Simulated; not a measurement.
Th67+, 23 electrons, occupied as [Ar] 3d5. Method: scalar-relativistic Kohn-Sham, LDA (Slater exchange, VWN5 correlation), spin-polarised, spherical densities, finite nucleus; open shells are filled with parallel spins first (spin-orbit coupling, left out, can overturn this in heavy ions); Fermi nuclear charge, rms radius 5.7848 fm; computed with a radial shooting solver on a logarithmic mesh with Libxc functionals.

Unscreened Slater integrals over Kohn-Sham orbitals (eV). They are taken over the spin-up orbitals.

\begin{tabular}{lr}
integral & value \\ \hline
F0(3d,3d) & 184.85 \\
F2(3d,3d) & 95.535 \\
F4(3d,3d) & 61.800 \\
F0(3d,3p) & 172.00 \\
F2(3d,3p) & 82.488 \\
G1(3d,3p) & 87.907 \\
G3(3d,3p) & 58.927 \\
F0(3d,3s) & 173.11 \\
G2(3d,3s) & 71.169 \\
F0(3d,2p) & 233.97 \\
F2(3d,2p) & 70.764 \\
G1(3d,2p) & 66.736 \\
G3(3d,2p) & 38.410 \\
F0(3p,3p) & 164.75 \\
F2(3p,3p) & 82.026 \\
F0(3p,3s) & 165.34 \\
G1(3p,3s) & 107.72 \\
F0(3p,2p) & 218.83 \\
F2(3p,2p) & 55.813 \\
G0(3p,2p) & 22.618 \\
G2(3p,2p) & 24.923 \\
F0(3s,3s) & 166.31 \\
F0(3s,2p) & 217.32 \\
G1(3s,2p) & 22.801 \\
F0(2p,2p) & 454.82 \\
F2(2p,2p) & 213.69 \\
\end{tabular}

Derived for the open shells (J is the average intra-shell exchange parameter used in DFT+U). 3d: Racah B = F2/49 - 5 F4/441 = 1.249 eV, C = 35 F4/441 = 4.905 eV, C/B = 3.93, F4/F2 = 0.647, J = (F2 + F4)/14 = 11.24 eV.

The calculation behind this took 0.13 s of wall time on one thread (processor not recorded).
